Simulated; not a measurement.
Isolated molecules relaxed with PBE0-D4/def2-TZVP; ΔE leaves out vibrations. CBS: MP2 limit from def2 TZ/QZ plus the TZ coupled-cluster correction, frozen cores. Functionals use def2-TZVPP. B3LYP here is the variant with VWN-RPA as its local correlation; programs differ in this. For Ga outer-core shells are correlated without core-valence functions, which leaves a few kJ/mol of doubt a bond. Scalar relativity is left out up to krypton. Each species was taken in one conformer, which may not be the lowest.

Consider the formal exchange of groups at a C–Ga bond: `CC(C)(C)[CH2][Ga]([Cl])[Cl]` + `C[SiH](F)F` → `CC(C)(C)C[Si](C)(F)F` + `[Cl][GaH][Cl]`.

(1) Is it downhill or uphill in electronic energy at CCSD(T)/CBS, and by how much? (Estimate.)

(2) What do these levels give: B97M-V, B3LYP-D4, r2SCAN0-D4, BHLYP-D4, PBE, r2SCAN0, CAM-B3LYP, MP2/def2-SVP, CCSD/def2-SVP, CCSD(T)/def2-TZVPP, MP2/def2-QZVPP, MP2/CBS(def2)? (Best estimate.)

Largest T1 diagnostic among the species: 0.011.

Answers

(1) Computed: Uphill: ΔE = +4.9 kJ/mol.

(2) Computed: B97M-V -14.7, B3LYP-D4 -2.8, r2SCAN0-D4 -6.5, BHLYP-D4 -4.5, PBE -2.7, r2SCAN0 -6.6, CAM-B3LYP -7.0, MP2/def2-SVP -0.6, CCSD/def2-SVP -5.6, CCSD(T)/def2-TZVPP 3.0, MP2/def2-QZVPP 9.8, MP2/CBS(def2) 10.8 kJ/mol.

In def2-TZVPP, CCSD(T) changes the Hartree–Fock value by +10.9 kJ/mol (the triples alone add +1.8 kJ/mol) and MP2 changes it by +16.8 kJ/mol. Leaving LDA and LC-ωPBE aside and taking each functional with its dispersion term where it has one, the values, not all of them listed here, spread over 14.9 kJ/mol, from B97M-V to B2PLYP. LDA lies −5.0 kJ/mol from PBE without D4. At CCSD(T), def2-SVP lies −9.3 kJ/mol from the extrapolated value and def2-TZVPP −1.9 kJ/mol.

Wall-clock times of runs on species here (4 to 23 atoms): PBE0-D4/def2-TZVPP single point (4 runs), 3.3 to 13 s each on 2 to 6 threads, plus one NVIDIA H100 GPU for 2 of the runs; PBE0-D4/def2-TZVP vibrational analysis (2 runs), 53 s to 2.1 min each on 2 threads. The processor was AMD EPYC 7R13 (where recorded). Some hosts and some GPUs were shared, and the program was a development build.
